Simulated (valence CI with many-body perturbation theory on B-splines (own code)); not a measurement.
## E1 transitions of Lv84+

Calculated by valence CI with perturbative core correlation (CI+MBPT): four valence electrons over a frozen Dirac-Fock core [Ar] 3d10, a basis of 11 s, 11 p, 9 d, 7 f, 5 g, 2 h, 1 i functions for each j, with the one-electron correlation potential Σ1, the two-electron term Σ2, the three-electron term Σ3, Breit, model QED; selected CI, second order for the rest (own B-spline code, finite nucleus).

The last digits are not significant, and no measured levels were compared; by estimate large intervals hold to a few tenths of a per cent, small ones and those within an open d or f shell to about a per cent. The start configuration was taken from a lighter ion of the sequence.

Lines 51 to 100 of 252 in falling wavelength, among levels below 3232.3 eV, chosen from the strongest by gf and those to the six lowest levels. Wavelengths and rates use the calculated energies. Electric multipoles are in the length gauge, E1 and E2 with the static RPA response of the core. Weak lines are less certain than strong ones. Lines between different terms over intervals too small for the method are left out, as are lines whose strength nearly cancels. Where a level lies close to another of its J and parity, the split of strength between their lines is uncertain. The highest levels of a list are the least certain.

Levels are named by their leading jj configuration (3d3/2^4 stands for four electrons in 3d with j = 3/2), which in mixed levels can hold well under half, so a name can repeat and another be missing. Letters in brackets count levels of one name in rising energy.

```
λ vac (Å)                           Upper                       Lower   A (s⁻¹)  log gf  Branch %
    24.80  (4s 4p1/2 4p3/2 4d5/2) J=1 [a]  (4s 4p1/2 4p3/2^2) J=1 [b]  4.32e+11   -0.92      11.7
    24.43  (4s 4p1/2 4p3/2 4d5/2) J=2 [b]  (4s 4p1/2 4p3/2^2) J=2 [b]  1.02e+12   -0.34       9.0
    24.41  (4s 4p1/2 4p3/2 4d5/2) J=2 [b]  (4s 4p1/2 4p3/2^2) J=1 [a]  2.85e+11   -0.90       2.5
    24.17          (4s^2 4p3/2 4f5/2) J=3      (4s^2 4p3/2 4d3/2) J=3  7.61e+11   -0.33       2.5
    24.07  (4s 4p1/2 4p3/2 4d5/2) J=1 [b]  (4s 4p1/2 4p3/2^2) J=1 [b]  5.33e+11   -0.86       2.5
    23.92  (4s 4p1/2 4p3/2 4d5/2) J=1 [b]  (4s 4p1/2 4p3/2^2) J=2 [b]  4.24e+11   -0.96       2.0
    23.84  (4s 4p1/2 4p3/2 4d5/2) J=1 [a]      (4s 4p1/2 4p3/2^2) J=0  9.90e+11   -0.60      26.8
    23.83          (4s 4p1/2^2 4d5/2) J=2      (4s 4p1/2^2 4p3/2) J=1  2.28e+12   -0.01      80.3
    23.77          (4s^2 4p1/2 4f5/2) J=2      (4s^2 4p1/2 4d3/2) J=1  1.50e+12   -0.20      77.8
    23.73          (4s^2 4p3/2 4d5/2) J=2          (4s^2 4p3/2^2) J=2  1.91e+12   -0.09      93.8
    23.59          (4s^2 4p1/2 4d5/2) J=2      (4s^2 4p1/2 4p3/2) J=2  3.53e+11   -0.83      11.5
    23.57          (4s^2 4p3/2 4f5/2) J=2      (4s^2 4p3/2 4d3/2) J=2  1.51e+12   -0.20       4.6
    23.56  (4s 4p1/2 4p3/2 4d5/2) J=3 [b]      (4s 4p1/2 4p3/2^2) J=3  1.83e+12    0.03      17.9
    23.55  (4s 4p1/2 4p3/2 4d5/2) J=2 [a]  (4s 4p1/2 4p3/2^2) J=2 [a]  1.85e+12   -0.11      20.7
    23.53  (4s 4p1/2 4p3/2 4d5/2) J=1 [c]  (4s 4p1/2 4p3/2^2) J=1 [b]  7.29e+11   -0.74       4.0
    23.52      (4s 4p1/2 4p3/2 4d5/2) J=0  (4s 4p1/2 4p3/2^2) J=1 [b]  2.72e+12   -0.65      43.7
    23.46          (4s^2 4p1/2 4d5/2) J=3      (4s^2 4p1/2 4p3/2) J=2  2.62e+12    0.18     100.0
    23.42  (4s 4p1/2 4p3/2 4d5/2) J=2 [c]  (4s 4p1/2 4p3/2^2) J=1 [b]  6.56e+11   -0.57       1.8
    23.38          (4s 4p1/2^2 4d5/2) J=3      (4s 4p1/2^2 4p3/2) J=2  2.51e+12    0.16      95.9
    23.36  (4s 4p1/2 4p3/2 4d5/2) J=1 [c]  (4s 4p1/2 4p3/2^2) J=1 [a]  2.25e+12   -0.26      12.2
    23.35  (4s 4p1/2 4p3/2 4d5/2) J=4 [b]      (4s 4p1/2 4p3/2^2) J=3  1.42e+12    0.02      14.8
    23.31          (4s^2 4p3/2 4f5/2) J=1      (4s^2 4p3/2 4d3/2) J=1  2.05e+12   -0.30       6.5
    23.29          (4s^2 4p3/2 4d5/2) J=1          (4s^2 4p3/2^2) J=0  2.94e+12   -0.14      83.8
    23.28  (4s 4p1/2 4p3/2 4d5/2) J=2 [c]  (4s 4p1/2 4p3/2^2) J=2 [b]  5.11e+11   -0.68       1.4
    23.28          (4s^2 4p1/2 4d5/2) J=2      (4s^2 4p1/2 4p3/2) J=1  2.71e+12    0.04      88.5
    23.26  (4s 4p1/2 4p3/2 4d5/2) J=2 [c]  (4s 4p1/2 4p3/2^2) J=1 [a]  1.58e+12   -0.19       4.4
    23.25  (4s 4p1/2 4p3/2 4d5/2) J=2 [b]      (4s 4p1/2 4p3/2^2) J=3  5.26e+11   -0.67       4.7
    23.22          (4s^2 4d3/2 4d5/2) J=1      (4s^2 4p3/2 4d3/2) J=0  2.35e+12   -0.24       5.9
    23.22  (4s 4p1/2 4p3/2 4d5/2) J=2 [d]  (4s 4p1/2 4p3/2^2) J=1 [b]  2.85e+12    0.06       6.4
    23.21  (4s 4p1/2 4p3/2 4d5/2) J=3 [d]  (4s 4p1/2 4p3/2^2) J=2 [b]  4.22e+12    0.38      11.6
    23.16  (4s 4p1/2 4p3/2 4d5/2) J=1 [b]      (4s 4p1/2 4p3/2^2) J=0  1.63e+12   -0.40       7.6
    23.15          (4s^2 4d3/2 4d5/2) J=3      (4s^2 4p3/2 4d3/2) J=2  3.78e+12    0.33       9.1
    23.10  (4s 4p1/2 4p3/2 4d5/2) J=3 [a]  (4s 4p1/2 4p3/2^2) J=2 [a]  3.24e+12    0.26      75.0
    23.08  (4s 4p1/2 4p3/2 4d5/2) J=2 [d]  (4s 4p1/2 4p3/2^2) J=2 [b]  4.79e+11   -0.72       1.1
    23.06  (4s 4p1/2 4p3/2 4d5/2) J=2 [d]  (4s 4p1/2 4p3/2^2) J=1 [a]  1.52e+12   -0.22       3.4
    22.91          (4s 4p1/2^2 4f5/2) J=3      (4s 4p1/2^2 4d3/2) J=2  1.86e+12    0.01      92.0
    22.87          (4s^2 4p3/2 4d5/2) J=3          (4s^2 4p3/2^2) J=2  5.13e+12    0.45      99.3
    22.87  (4s 4p1/2 4p3/2 4d5/2) J=4 [c]      (4s 4p1/2 4p3/2^2) J=3  2.90e+12    0.31      10.6
    22.77  (4s 4p1/2 4p3/2 4d5/2) J=3 [b]  (4s 4p1/2 4p3/2^2) J=2 [a]  6.53e+11   -0.45       6.4
    22.76          (4s^2 4p1/2 4f5/2) J=3      (4s^2 4p1/2 4d3/2) J=2  1.93e+12    0.02      98.6
    22.74          (4s 4p1/2^2 4d5/2) J=2      (4s 4p1/2^2 4p3/2) J=2  3.48e+11   -0.87      12.3
    22.73          (4s 4p1/2^2 4f5/2) J=2      (4s 4p1/2^2 4d3/2) J=1  1.91e+12   -0.13      82.0
    22.29  (4s 4p1/2 4p3/2 4d5/2) J=3 [c]  (4s 4p1/2 4p3/2^2) J=2 [a]  9.15e+11   -0.32       2.0
    22.20          (4s^2 4p1/2 4f5/2) J=2      (4s^2 4p1/2 4d3/2) J=2  2.60e+11   -1.02      13.5
    22.14  (4s 4p1/2 4p3/2 4d5/2) J=3 [d]      (4s 4p1/2 4p3/2^2) J=3  2.35e+11   -0.92       0.6
    19.85          (4s^2 4p1/2 4f5/2) J=2      (4s 4p1/2^2 4p3/2) J=1  8.45e+10   -1.60       4.4
    19.49          (4s^2 4p1/2 4f5/2) J=3      (4s 4p1/2^2 4p3/2) J=2  7.90e+08   -3.50       0.0
    17.46          (4s^2 4p1/2 4f7/2) J=3      (4s 4p1/2^2 4p3/2) J=2  4.58e+09   -2.83       0.5
    14.10              (4s^2 4p3/2^2) J=2      (4s^2 4p1/2 4d3/2) J=2  3.13e+09   -3.33       4.6
    13.11              (4s^2 4p3/2^2) J=2      (4s 4p1/2^2 4p3/2) J=1  2.13e+10   -2.56      31.0
```

The calculation behind this took 10 min on one thread of AMD EPYC 7571. The host was shared with other jobs.
